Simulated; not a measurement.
The seaborgium ion Sg+, configuration [Rn] 5f14 6d3 7s2 (the NIST ground configuration).

All-electron calculation, scalar-relativistic Kohn-Sham, BLYP, spin-polarised, spherical densities, finite nucleus; open shells are filled with parallel spins first (spin-orbit coupling, left out, can overturn this in heavy ions); Fermi nuclear charge, rms radius 5.97 fm (estimated from 0.836 A^(1/3) + 0.57 fm). Program: a radial shooting solver on a logarithmic mesh with Libxc functionals.

Energy parts (eV):
part                       energy
total                 -1100854.90
kinetic                1394655.07
electron-nucleus      -2877112.13
Hartree                 398347.42
exchange-correlation    -16745.26

Orbitals (lengths in bohr, moments of r in powers of bohr):
orbital,occ.,eigenvalue (eV),<r>
1s down,1,-165721.6,0.01087
1s up,1,-165721.6,0.01087
2s up,1,-32856.39,0.04558
2s down,1,-32856.32,0.04558
2p up,3,-25614.09,0.04465
2p down,3,-25614.03,0.04465
3s up,1,-8667.606,0.1184
3s down,1,-8667.588,0.1184
3p up,3,-6717.439,0.1262
3p down,3,-6717.420,0.1262
3d up,5,-5389.194,0.1159
3d down,5,-5389.153,0.1159
4s up,1,-2397.010,0.2530
4s down,1,-2396.959,0.2530
4p up,3,-1764.242,0.2796
4p down,3,-1764.196,0.2796
4d up,5,-1258.131,0.2887
4d down,5,-1258.076,0.2886
4f up,7,-766.6750,0.2762
4f down,7,-766.6234,0.2762
5s up,1,-587.7722,0.5058
5s down,1,-587.6460,0.5058
5p up,3,-380.8639,0.5793
5p down,3,-380.7556,0.5793
5d up,5,-202.0703,0.6617
5d down,5,-201.9639,0.6615
6s up,1,-99.7094,1.082
6s down,1,-99.0979,1.078
6p up,3,-49.6378,1.370
6p down,3,-48.4674,1.362
5f up,7,-38.6434,0.8642
5f down,7,-38.3302,0.8595
7s up,1,-14.5649,2.767
7s down,1,-13.3858,2.842
6d up,3,-12.3046,2.145
6d down,0,-10.8291,2.195

The highest occupied level is 6d up at -12.305 eV. Summed over all electrons, <r^2> = 72.26 bohr^2, which gives a Langevin (diamagnetic) susceptibility term of -57.2 x 10^-6 cm^3/mol. The spin density at the nucleus is -2.29 e/bohr^3 (1s -0.11, 2s -3.88, 3s 1.48, 4s 2.35, 5s 0.57, 6s -71.64, 7s 68.94). Spin moment in Bohr magnetons: 3. For comparison, the ionisation energy in NIST's Atomic Spectra Database is 17.1 eV (semi-empirical). In exact Kohn-Sham theory the highest level is minus the ionisation energy, but local and semilocal functionals leave it too shallow, through self-interaction and a potential that decays too fast; potentials with the right tail come closer. The density falls to 0.001 e/bohr^3 at r = 4.45 bohr. The electron density at the nucleus is 2.342e+07 e/bohr^3 (large components only).

Cost: the run behind this took 0.4 s on one thread (processor not recorded).
